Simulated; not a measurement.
CH8GaNSi can be A, `N[SiH2][CH2][GaH2]`, or B, `C[N]([SiH3])[GaH2]`.

Computed with an electronic-structure code on PBE0-D4/def2-TZVP structures; ΔE is electronic, products minus reactants. CCSD(T)/CBS adds triple-zeta CCSD(T) − MP2 to the extrapolated MP2 energy (def2 sets, frozen cores). Functionals use def2-TZVPP. B3LYP here is the variant with VWN-RPA as its local correlation; programs differ in this. For Ga outer-core shells are correlated without core-valence functions, which leaves a few kJ/mol of doubt a bond. Scalar relativity is left out up to krypton. One conformer a species, not always the lowest.

Which isomer does CCSD(T)/CBS put lower? Give the gap. (An estimate is asked.)

Computed: A, by 5.8 kcal/mol.

Give E(B) − E(A) in kcal/mol with B3LYP-D4, HF/def2-TZVPP, PBE0-D4, B3LYP, LDA (SPW92), B2PLYP, CCSD(T)/def2-TZVPP. (Estimate.)

The program gave: B3LYP-D4 4.2, HF/def2-TZVPP 5.1, PBE0-D4 6.6, B3LYP 5.3, LDA (SPW92) 4.5, B2PLYP 4.8, CCSD(T)/def2-TZVPP 4.5. None reverses the order clearly.

Does the order hold for the free energy at 298.15 K (harmonic terms from PBE0-D4)? (An estimate is asked.)

The calculation gave: Yes: G(B) − G(A) = +6.8 kcal/mol, for one conformer each. Modes under 60 cm⁻¹, often nearly free rotors, make the harmonic entropy too high.

Largest T1 diagnostic: 0.014.

From BLYP to BHLYP (50 % exact exchange), in def2-TZVPP and without D4, E(B) − E(A) moves by +1.2 kcal/mol. Leaving LDA and LC-ωPBE aside and taking each functional with its dispersion term where it has one, the values, not all of them listed here, spread over 3.9 kcal/mol, from BLYP-D4 to r2SCAN0-D4. LDA lies −1.6 kcal/mol from PBE without D4.

Wall-clock times of runs on species here (12 atoms): BLYP-D4/def2-TZVPP single point (2 runs), 2.2 to 2.3 s each; LC-wPBE/def2-TZVPP single point (2 runs), 2.6 to 3.5 s each; B3LYP-D4/def2-TZVPP single point (2 runs), 4.8 to 6 s each; r2SCAN0-D4/def2-TZVPP single point (2 runs), 5.5 to 7.5 s each; PBE0-D4/def2-TZVP vibrational analysis (2 runs), 2.5 to 2.7 min each; CCSD(T)/def2-TZVPP single point (2 runs), 2.9 to 3.5 min each. They ran on 4 threads of Arm Neoverse V2. The hosts were shared with other jobs. The program was a development build.
